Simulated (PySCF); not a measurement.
Structure elucidation problem

The spectra below were simulated for a compound C$_{3}$H$_{9}$FO$_{2}$Si$_{2}$.

1H NMR (600 MHz, computed): δ 6.54 (m, 1H), 5.88 (m, 1H), 5.05 (s, 2H), 3.98 (m, 3H), 3.86 (m, 2H).

13C{1H} NMR (computed): δ 142.6, 132.9, 49.1.

A single conformation, one averaged value for each set of equivalent atoms, non-relativistic, no solvent model. Shielding tensors at PBE0/pcSseg-1 (GIAO); coordinates at the GFN2-xTB level; PySCF 2.14.0 with density-fitted response routines.

Referencing at the same level of theory: 1H and 13C vs TMS.

Choose the structure that fits.
A. C[C@@H](F)[Si@@H](C=O)O[SiH3]
B. F/C=C\O[SiH2]OC[SiH3]
C. COC(=O)[Si@H](F)[SiH2]C
D. F/C=C\O[SiH2]CO[SiH3]

Results:

B. 

1. Rings plus π bonds: 1 (no ring in the answer).
2. 3 carbon signals for 3 carbons: no two carbons are equivalent.
3. Carbon types of the structure: 2 × CH, 1 × CH2, leaving 5 H on heteroatoms.
4. δC 142.6: β carbon of an enol-ether or enamine type C=C.
5. δC 132.9: alkene carbon bearing oxygen; an sp2 carbon of a C=C bond.
6. δC 49.1: sp3 CH2 bonded to O and Si; deshielded by the electronegative neighbour.
7. δH 5.88: hydrogen on an alkene carbon bearing oxygen; attached to an sp2 carbon and in the plane of the double bond.
8. δH 3.86: hydrogen on an sp3 CH2 bonded to O and Si; its carbon carries O, hence the downfield position.

The others: C[C@@H](F)[Si@@H](C=O)O[SiH3] has carbons computed at 253.6, 87.7, 19.9, with a different DEPT pattern; COC(=O)[Si@H](F)[SiH2]C has carbons computed at 190.4, 50.4, -11.6, with a different DEPT pattern; F/C=C\O[SiH2]CO[SiH3] has carbons computed at 144.4, 134.3, 56.9.

Splittings by 19F in the carbon and heteronuclear signals aren't shown, as no couplings were computed. Shifts are as computed. Against solution values, carbons near 30 ppm lie about +3 ppm off and those near 130 ppm about +5 ppm. Of 1309 compounds with measured shifts, 239 miss one by over three times the rms of a fit or turn the order of signals round; such compounds aren't used in these exercises. Multiplicities follow the n + 1 count of equivalent neighbours, as no J values were calculated; m marks all less simple cases, F and P coupling included.

Time and hardware: 4 timed runs behind this (PBE0/pcSseg-1 NMR shielding; inputs of 17 atoms) took 25 to 72 s of wall time each, on one thread of AMD EPYC 9R45 or Arm Neoverse N1. The hosts were shared with other jobs.
